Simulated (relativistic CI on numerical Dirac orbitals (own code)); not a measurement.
## Slater and spin-orbit integrals, Db⁶⁺

Method of calculation: Dirac-Coulomb-Breit CI, orbitals from a KLI potential per configuration, a model potential for QED, unscaled Slater integrals (own radial code, finite nucleus).

Slater integrals F^k, G^k are unscaled and averaged over j, outside the closed core [Xe] 4f14 5d10; ζ comes from projecting the Hamiltonian with its Breit term on Σ l·s of the shell.

- 5f¹³6s²6p⁶: ζ(5f) = 7486.5 cm⁻¹; <r>(5f) = 0.8708, <r^2>(5f) = 0.8902 (bohr units).
- 5f¹⁴6s²6p⁵: ζ(6p) = 137760 cm⁻¹; <r>(6p) = 1.329, <r^2>(6p) = 1.98 (bohr units).
- 5f¹³6s²6p⁵6d: ζ(5f) = 7453.3, F^2(5f,6p) = 74145, G^2(5f,6p) = 41987, G^4(5f,6p) = 32354, ζ(6p) = 142410, F^2(5f,6d) = 45683, F^4(5f,6d) = 23960, G^1(5f,6d) = 18745, G^3(5f,6d) = 16246, G^5(5f,6d) = 12938, F^2(6p,6d) = 63506, G^1(6p,6d) = 69920, G^3(6p,6d) = 44750, ζ(6d) = 6908.3 cm⁻¹; <r>(5f) = 0.8666, <r^2>(5f) = 0.8805, <r>(6p) = 1.314, <r^2>(6p) = 1.935, <r>(6d) = 1.748, <r^2>(6d) = 3.421 (bohr units).

In this model ζ of a weakly bound d, f or g electron outside closed shells comes out too small, for d by up to a factor of two or three and at times with the wrong sign; that of an outer p electron is too small as well.

Averages of the first 10 configurations, taken without configuration mixing, which lowers the lowest level and can move excited configurations by several eV; other configurations of the list can lie among them:

| Configuration | Parity | States | Average energy above the lowest level (eV) |
| --- | --- | --- | --- |
| 5f¹³6s²6p⁶ | odd | 14 | 1.5 |
| 5f¹⁴6s²6p⁵ | odd | 6 | 16.0 |
| 5f¹³6s²6p⁵6d | even | 840 | 47.1 |
| 5f¹²6s²6p⁶6d | even | 910 | 35.0 |
| 5f¹²6s²6p⁶7s | even | 182 | 41.4 |
| 5f¹³6s²6p⁵6f | odd | 1176 | 78.0 |
| 5f¹²6s²6p⁶5g | even | 1638 | 79.4 |
| 5f¹³6s²6p⁵7s | even | 168 | 52.9 |
| 5f¹²6s²6p⁶7p | odd | 546 | 54.5 |
| 5f¹³6s6p⁶6d | odd | 280 | 98.5 |

The run behind this took 1.4 s on one thread of Intel Xeon 6975P-C (Granite Rapids). The host was shared with other jobs.
